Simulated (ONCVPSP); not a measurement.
**Pseudopotential generation for gadolinium: ONCV, Wu-Cohen, scalar-relativistic.**

gadolinium, optimised norm-conserving Vanderbilt (ONCV), made with ONCVPSP 4.0.1 (Wu-Cohen, scalar-relativistic). Core [Kr] 4d10, reference 4f7 5s2 5p6 5d1 6s2. Waves: 5s+6s: rc 2.15 bohr, ncon 4, nbas 9, qcut 5.3 1/bohr, 2 projectors; 5p: rc 2.25 bohr, ncon 5, nbas 8, qcut 7.1 1/bohr, 2 projectors, debl 1.5 Ha; 5d: rc 2.20 bohr, ncon 3, nbas 7, qcut 4.8 1/bohr, 1 projector; 4f: rc 0.95 bohr, ncon 4, nbas 9, qcut 17.1 1/bohr, 2 projectors, debl 2.9 Ha. Local part: polynomial inside 0.95 bohr (lpopt 5, dvloc0 -1 Ha). Core correction: Teter function, fcfact 3.25, rcfact 1.05.

All-electron outer shells of the reference configuration (Wu-Cohen, scalar-relativistic, ld1.x):

| shell | level (eV) | outermost node (bohr) | outermost maximum (bohr) |
| --- | --- | --- | --- |
| 4d | -147.64 | 0.27 | 0.56 |
| 5s | -49.74 | 0.65 | 1.20 |
| 5p | -27.25 | 0.70 | 1.35 |
| 4f | -8.71 | – | 0.56 |
| 6s | -4.16 | 1.60 | 3.37 |
| 5d | -2.55 | 0.79 | 1.97 |

Estimate the cutoffs (Ha) at which the residual kinetic energy of the hardest occupied pseudo-wave falls to 1 and 0.1 mHa per electron.

129 Ha and 141 Ha.

Does the potential have ghost states?

Ghosts flagged at negative energy: s at -204.1 eV; GHOST(+) flagged for p at 33.3 eV. A true bound ghost makes a file unfit for plane-wave use.

Which valence shell sets the plane-wave cutoff?

4f: 129 Ha for 1 mHa per electron, against 16 Ha for 5p.

Its largest configuration-test error is -5.9 meV (4f7 5s2 5p6 5d1 6s0). 1 of 4 tests not solved or not reliable.

Time and hardware: the ONCVPSP run behind this took 7.2 s (wall time) on one thread (processor not recorded).
